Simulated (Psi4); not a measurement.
Input for Psi4:
```
memory 2 GB

molecule {
0 1
Se   -0.03723759    0.06956296    0.67413562
Cl    1.47045993    0.81667310   -0.68524994
S    -1.42924625   -0.88433241   -0.66004835
H    -0.86380043   -2.09926506   -0.71058827
}

set {
  basis cc-pv(d+d)z
}

energy('pbe')
print_variables()
```

Problem. What does this run give for the nuclear repulsion energy, number of basis functions, total energy, dipole moment?

Solution. 
```yaml
nuclear_repulsion_energy: 333.4099 Eh
number_of_basis_functions: 78
total_energy: -3259.8229 Eh
dipole_moment: 1.76 D
```

Problem. Roughly what does it cost on one core?

Solution. very roughly 12 core-seconds.
